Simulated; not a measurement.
Reaction (formal loss of a carbene): `C#CB(C)F` → `C#CBF` + `[CH2]` (triplet)

Computed with an electronic-structure code on PBE0-D4/def2-TZVP structures; ΔE is electronic, products minus reactants. CCSD(T)/CBS is the MP2 limit (def2-TZVPP, def2-QZVPP) plus CCSD(T) − MP2 in def2-TZVPP, frozen cores. This one scheme is used for every species. DFT in def2-TZVPP. Triplets are unrestricted, without spin–orbit coupling.

`C#CB(C)F`:

Cartesian coordinates in Å:
```
C 2.039 -1.208 -0.392
C 1.060 -0.512 -0.496
B -0.199 0.356 -0.570
C -1.177 0.521 0.629
F -0.432 0.991 -1.714
H 2.908 -1.820 -0.311
H -2.078 1.077 0.369
H -0.665 1.048 1.442
H -1.457 -0.453 1.042
```

`C#CBF`:

Cartesian coordinates in Å:
```
C 0.935 0.064 1.298
C 0.234 -0.001 0.319
B -0.663 -0.011 -0.908
F -0.852 -1.139 -1.567
H 1.556 0.113 2.163
H -1.210 0.974 -1.305
```

`[CH2]` (triplet):

Cartesian coordinates in Å:
```
C 0.229 0.154 0.005
H -0.398 0.372 -0.846
H 0.169 -0.526 0.841
```

| level | ΔE (eV) |
| --- | --- |
| B97M-V | 5.17 |
| CAM-B3LYP-D4 | 5.08 |
| SCS-MP2/def2-TZVPP | 5.08 |
| CCSD/def2-TZVPP | 4.86 |

(1) What does CCSD(T)/CBS give? (Best estimate.)

Largest T1 diagnostic among the species: 0.015.

Results:

(1) Computed: +5.09 eV. The listed levels differ from it by 0.08, -0.01, -0.01, -0.23 eV.

From PBE to PBE0 (25 % exact exchange), in def2-TZVPP and without D4, ΔE moves by −0.07 eV. Leaving LDA and LC-ωPBE aside and taking each functional with its dispersion term where it has one, the values, not all of them listed here, spread over 0.34 eV, from r2SCAN0-D4 to ωB97X-V. LDA lies +0.78 eV from PBE without D4.

CCSD(T)/CBS has its own doubt, a few kJ/mol and more with outer-core shells, so smaller differences from it don't rank the levels.

Wall times of runs on species here (3 to 9 atoms): LC-wPBE/def2-TZVPP single point, 0.55 s; CAM-B3LYP-D4/def2-TZVPP single point (3 runs), 0.51 to 2.3 s each; r2SCAN0-D4/def2-TZVPP single point (3 runs), 0.81 to 2.6 s each; CCSD(T)/def2-QZVPP single point, 5.5 s; MP2/def2-QZVPP single point (2 runs), 6.5 to 16 s each; PBE0-D4/def2-TZVP vibrational analysis (3 runs), 1.9 to 77 s each. They ran on 2 threads of AMD EPYC 7R13 (where recorded). Some hosts were shared, and the program was a development build.
